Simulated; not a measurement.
The gradient vanishes at this geometry of [SnH2F]−.

```xyz
4

Sn     0.1167     0.2022     0.0000
H      1.7658    -0.1223     0.0000
H     -0.9889     1.4681     0.0000
F     -0.8938    -1.5480     0.0000
```
Charge -1, spin multiplicity 1.

Problem. Is this stationary point a minimum or a saddle point for PBE/def2-TZVPD with def2 ECPs, restricted as run? Give the evidence from the Hessian.

Solution. First-order saddle, 1273i cm⁻¹. Harmonic wavenumbers (cm⁻¹): 1273i, 406, 476, 589, 1944, 1990. The lowest imaginary mode moves mainly H2, H3. Stepping along it and relaxing lowers the energy by 57.1 kcal/mol: the bonds are kept, in a shape that is pyramidal, angles summing to 280° (that point against this one: H–Sn 1.83 against 1.68 Å; F–Sn 2.07 against 2.02 Å; sorted bond angles differing by up to 52°), and the point group is then Cs (minimum).
